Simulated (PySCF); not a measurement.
PySCF input (MN15/def2-TZVPD):

```python
from pyscf import gto, scf, dft

mol = gto.M(
    atom='''
    Si    0.34014473    0.35992564    0.86450061
    F     1.00502106    1.37272807   -0.30640806
    Cl   -0.81218917   -1.02314775   -0.54972565
    ''',
    basis='def2-tzvpd',
    charge=-1,
    spin=1,
    verbose=4,
)

mf = dft.UKS(mol, xc='mn15').density_fit(auxbasis='def2-universal-jkfit')
mf.grids.level = 4
mf.conv_tol = 1e-9
mf.max_cycle = 100
mf.max_memory = 1500
mf.kernel()
if not mf.converged:
    mf = mf.newton()
    mf.kernel(mf.make_rdm1())
for _ in range(2):
    mo, _, stable, _ = mf.stability(return_status=True)
    if stable:
        break
    mf.kernel(mf.make_rdm1(mo, mf.mo_occ))
mf.analyze()
```

End of the output:

```
Extra cycle  E= -849.427012145782  delta_E= -1.84e-11  |g|= 1.04e-05  |ddm|= 3.91e-05
converged SCF energy = -849.427012145782  <S^2> = 0.75413874  2S+1 = 2.0041345
uhf_internal: lowest eigs of H = [0.13221681 0.16839295 0.17904002]
<class 'pyscf.df.df_jk.DFUKS'> wavefunction is stable in the internal stability analysis
**** SCF Summaries ****
Total Energy =                        -849.427012145782328
Nuclear Repulsion Energy =             121.424721463907872
One-electron Energy =                -1427.724612130849891
Two-electron Energy =                  456.872878521159748
Two-electron Coulomb Energy =          516.451149491992282
DFT Exchange-Correlation Energy =      -59.578270970832548
HOMO-LUMO gap [eV] =                     3.591074655045293
**** MO energy ****
                             alpha | beta                alpha | beta
MO #1   energy= -100.121330921363  | -100.121138142435  occ= 1 | 1
MO #2   energy= -65.0860003650257  | -65.0836273191196  occ= 1 | 1
MO #3   energy= -24.0667603760295  | -24.0652826616837  occ= 1 | 1
MO #4   energy= -8.94461499648354  | -8.94434450902271  occ= 1 | 1
MO #5   energy= -6.96023659615779  | -6.96021902728431  occ= 1 | 1
MO #6   energy= -6.9555439268691   | -6.955411585219    occ= 1 | 1
MO #7   energy= -6.95545417640218  | -6.95489692106252  occ= 1 | 1
MO #8   energy= -4.97422619409997  | -4.97189889769442  occ= 1 | 1
MO #9   energy= -3.49828054992688  | -3.49699398952139  occ= 1 | 1
MO #10  energy= -3.4957902485147   | -3.49285349098865  occ= 1 | 1
MO #11  energy= -3.49378047108861  | -3.4885124065517   occ= 1 | 1
MO #12  energy= -1.00317874022724  | -1.00092386651702  occ= 1 | 1
MO #13  energy= -0.627039332035565 | -0.625464347184426 occ= 1 | 1
MO #14  energy= -0.370922257891642 | -0.363261549766499 occ= 1 | 1
MO #15  energy= -0.291610577569655 | -0.289056069188173 occ= 1 | 1
MO #16  energy= -0.29063274642583  | -0.280418227640225 occ= 1 | 1
MO #17  energy= -0.240593627240568 | -0.231882739584713 occ= 1 | 1
MO #18  energy= -0.169872728994895 | -0.163610741201864 occ= 1 | 1
MO #19  energy= -0.163056078882276 | -0.162756733997765 occ= 1 | 1
MO #20  energy= -0.110647564173352 | -0.0915257214880967 occ= 1 | 1
MO #21  energy= 0.0237478059007827 | 0.155717366451866  occ= 1 | 0
MO #22  energy= 0.178613486885878  | 0.182423544515733  occ= 0 | 0
MO #23  energy= 0.181993269211393  | 0.189151096957111  occ= 0 | 0
MO #24  energy= 0.19632778888981   | 0.201540307024511  occ= 0 | 0
MO #25  energy= 0.217895072914998  | 0.228918356986931  occ= 0 | 0
MO #26  energy= 0.221126718363632  | 0.230879301510968  occ= 0 | 0
MO #27  energy= 0.240532656587832  | 0.244863109965254  occ= 0 | 0
MO #28  energy= 0.259534623089904  | 0.272635123995133  occ= 0 | 0
MO #29  energy= 0.275912005384508  | 0.295920387179699  occ= 0 | 0
MO #30  energy= 0.285359969988698  | 0.301045266455827  occ= 0 | 0
MO #31  energy= 0.288215601064965  | 0.302487242471766  occ= 0 | 0
MO #32  energy= 0.32397334825043   | 0.326162486528834  occ= 0 | 0
MO #33  energy= 0.332854321202024  | 0.338665950910622  occ= 0 | 0
MO #34  energy= 0.334638562522351  | 0.345128207253646  occ= 0 | 0
MO #35  energy= 0.357300075010869  | 0.358788392620987  occ= 0 | 0
MO #36  energy= 0.38251247353462   | 0.381325928590972  occ= 0 | 0
MO #37  energy= 0.40361551713063   | 0.409279621586333  occ= 0 | 0
MO #38  energy= 0.41131852917704   | 0.413101291562446  occ= 0 | 0
MO #39  energy= 0.432176849896975  | 0.437599997673923  occ= 0 | 0
MO #40  energy= 0.435815276812742  | 0.44641323025048   occ= 0 | 0
MO #41  energy= 0.448387034565028  | 0.44976741757965   occ= 0 | 0
MO #42  energy= 0.459042197463692  | 0.497893292839079  occ= 0 | 0
MO #43  energy= 0.49195064225957   | 0.508468282636287  occ= 0 | 0
MO #44  energy= 0.502401464812582  | 0.513532174826668  occ= 0 | 0
MO #45  energy= 0.546854191417674  | 0.580868160231542  occ= 0 | 0
MO #46  energy= 0.55487432412612   | 0.592487122654895  occ= 0 | 0
MO #47  energy= 0.565750273902687  | 0.602216282656468  occ= 0 | 0
MO #48  energy= 0.577762383805662  | 0.6092587229428    occ= 0 | 0
MO #49  energy= 0.607679100662968  | 0.615908709224308  occ= 0 | 0
MO #50  energy= 0.644873793602111  | 0.658913773438517  occ= 0 | 0
MO #51  energy= 0.694190223195309  | 0.703068045203666  occ= 0 | 0
MO #52  energy= 0.73236825927622   | 0.73983535648677   occ= 0 | 0
MO #53  energy= 0.734856408964667  | 0.756120537874159  occ= 0 | 0
MO #54  energy= 0.753113635073662  | 0.756994779554202  occ= 0 | 0
MO #55  energy= 0.826462436390405  | 0.828523965810061  occ= 0 | 0
MO #56  energy= 0.832569197600095  | 0.838635283105794  occ= 0 | 0
MO #57  energy= 0.845044487839203  | 0.848098511744794  occ= 0 | 0
MO #58  energy= 0.848461163098757  | 0.849728896456402  occ= 0 | 0
MO #59  energy= 0.86410831887915   | 0.864763517863489  occ= 0 | 0
MO #60  energy= 0.869400514350658  | 0.876860480385911  occ= 0 | 0
MO #61  energy= 0.876511628934093  | 0.879473083274486  occ= 0 | 0
MO #62  energy= 0.887689094968749  | 0.894061136618201  occ= 0 | 0
MO #63  energy= 0.914039742218925  | 0.922084792774257  occ= 0 | 0
MO #64  energy= 0.982379700744367  | 0.984212574754885  occ= 0 | 0
MO #65  energy= 1.03674642139571   | 1.06409492065474   occ= 0 | 0
MO #66  energy= 1.08299947649145   | 1.10534424954422   occ= 0 | 0
MO #67  energy= 1.1883790532131    | 1.21103551883351   occ= 0 | 0
MO #68  energy= 1.19685196126098   | 1.26977028988677   occ= 0 | 0
MO #69  energy= 1.20777262321295   | 1.28152649597958   occ= 0 | 0
MO #70  energy= 1.22453877415565   | 1.29137876018679   occ= 0 | 0
MO #71  energy= 1.26746800607112   | 1.29244216483949   occ= 0 | 0
MO #72  energy= 1.26926670453528   | 1.31287731644863   occ= 0 | 0
MO #73  energy= 1.29325899858129   | 1.33971594234446   occ= 0 | 0
MO #74  energy= 1.29828941274855   | 1.34840001244013   occ= 0 | 0
MO #75  energy= 1.31945837961248   | 1.3975128689422    occ= 0 | 0
MO #76  energy= 1.33666866693908   | 1.41297850609305   occ= 0 | 0
MO #77  energy= 1.36536068684536   | 1.4369490955711    occ= 0 | 0
MO #78  energy= 1.37053817851767   | 1.45078788280953   occ= 0 | 0
MO #79  energy= 1.40991193954968   | 1.51184258522788   occ= 0 | 0
MO #80  energy= 1.58209851274022   | 1.61510805687316   occ= 0 | 0
MO #81  energy= 1.60882918401914   | 1.65682959769258   occ= 0 | 0
MO #82  energy= 1.65447821593626   | 1.69647836158192   occ= 0 | 0
MO #83  energy= 1.80135876602853   | 1.80307944624062   occ= 0 | 0
MO #84  energy= 1.91985525755649   | 1.93830055884256   occ= 0 | 0
MO #85  energy= 2.12916210344269   | 2.13198996964057   occ= 0 | 0
MO #86  energy= 2.13679378827575   | 2.13972412730155   occ= 0 | 0
MO #87  energy= 2.17377789657299   | 2.17699110337137   occ= 0 | 0
MO #88  energy= 2.17896452754681   | 2.1785242203132    occ= 0 | 0
MO #89  energy= 2.19411274830076   | 2.19266477645849   occ= 0 | 0
MO #90  energy= 2.28565012255762   | 2.28683504353609   occ= 0 | 0
MO #91  energy= 2.28963729914446   | 2.2909429145628    occ= 0 | 0
MO #92  energy= 2.30046282300898   | 2.30214676794464   occ= 0 | 0
MO #93  energy= 2.30224397189118   | 2.3034906970432    occ= 0 | 0
MO #94  energy= 2.43145672183979   | 2.42970422826522   occ= 0 | 0
MO #95  energy= 2.47093086309531   | 2.47553897048838   occ= 0 | 0
MO #96  energy= 2.48625714272266   | 2.49228560914589   occ= 0 | 0
MO #97  energy= 2.50386281037399   | 2.51678752845524   occ= 0 | 0
MO #98  energy= 2.54566374252346   | 2.54258087710951   occ= 0 | 0
MO #99  energy= 2.56260205419059   | 2.56049012272486   occ= 0 | 0
MO #100 energy= 2.61407822064985   | 2.62484908284089   occ= 0 | 0
MO #101 energy= 2.627600811673     | 2.6335877036111    occ= 0 | 0
MO #102 energy= 2.70826837192512   | 2.70831970088407   occ= 0 | 0
MO #103 energy= 2.84292499769165   | 2.8415380783268    occ= 0 | 0
MO #104 energy= 2.96920611364138   | 2.96953467481373   occ= 0 | 0
[...]
```
